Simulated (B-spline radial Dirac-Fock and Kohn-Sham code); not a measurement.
## 3p3/2 emission of Lr⁺

System: Lr⁺ in the configuration [Rn] 5f14 7s2.

Input file task.json (cfg lists n, l and occupation; rrms is the nuclear radius in fm):

```json
{"items": [{
  "Z": 103,
  "q": 1,
  "cfg": [[1, 0, 2], [2, 0, 2], [2, 1, 6], [3, 0, 2], [3, 1, 6], [3, 2, 10], [4, 0, 2], [4, 1, 6], [4, 2, 10], [4, 3, 14], [5, 0, 2], [5, 1, 6], [5, 2, 10], [5, 3, 14], [6, 0, 2], [6, 1, 6], [7, 0, 2]],
  "A": 266,
  "rrms": 5.9465,
  "do": ["binding", "quiet", "decay"],
  "holes": ["K", "L1", "L2", "L3", "M1", "M2", "M3", "M4", "M5", "N1", "N2", "N3", "N4", "N5", "N6", "N7"]
}]}
```

Run with: `python xray_run.py task.json out`

The computed values come from a radial finite-basis atomic code: one-electron (LDA, Dirac) transition rates at Dirac-Fock energies.

```csv
line,multipole,energy (eV),width (meV),share (%)
M3-M4,E1,692.0,0.203,0.0737
M3-M5,E1,990.9,5.83,2.12
M3-N1,E1,3685.2,44.9,16.3
M3-N2,E2,3897.6,0.173,0.0628
M3-N3,E2,4344.3,0.150,0.0545
M3-N4,E1,4675.3,19.9,7.23
M3-N5,E1,4753.1,145,52.4
M3-N6,E2,5190.2,0.461,0.167
M3-N7,E2,5211.6,2.75,0.997
M3-O1,E1,5350.5,12.2,4.41
M3-O2,E2,5441.1,0.0437,0.0159
M3-O3,E2,5557.3,0.0462,0.0168
M3-O4,E1,5690.7,4.90,1.78
M3-O5,E1,5708.0,36.5,13.2
M3-P1,E1,5795.2,2.47,0.896
M3-O6,E2,5858.1,0.0441,0.0160
M3-O7,E2,5860.6,0.265,0.0961
M3-Q1,E1,5870.8,0.346,0.125
```

The listed lines hold 100.0 % of the radiative rate. The radiative width is 0.276 eV in the length form and 0.275 eV in the velocity form; the two differ because the transition energies are not eigenvalue differences of the potential that gave the orbitals.
